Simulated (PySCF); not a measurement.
GeOCl2, SMILES [O]=[Ge]([Cl])[Cl]. Heavy atoms are numbered as in [Ge:1](=[O:2])([Cl:3])[Cl:4].

Geometry: PBE0-D3(BJ)/def2-SVP.

The numbers are results of r2SCAN/def2-TZVPD (PySCF), not measurements.

Mulliken values depend strongly on the basis, most of all with diffuse functions as here. ESP charges are fitted to the potential on shells at 1.4 to 2.0 van der Waals radii. Atomic charges (e), one atom of each kind:

| atom | Mulliken | ESP fit | IAO | meta-Löwdin |
|---|---|---|---|---|
| Ge1 | 1.03 | 0.59 | 1.14 | 1.10 |
| O2 | -0.44 | -0.44 | -0.69 | -0.67 |
| Cl3 | -0.30 | -0.07 | -0.23 | -0.22 |
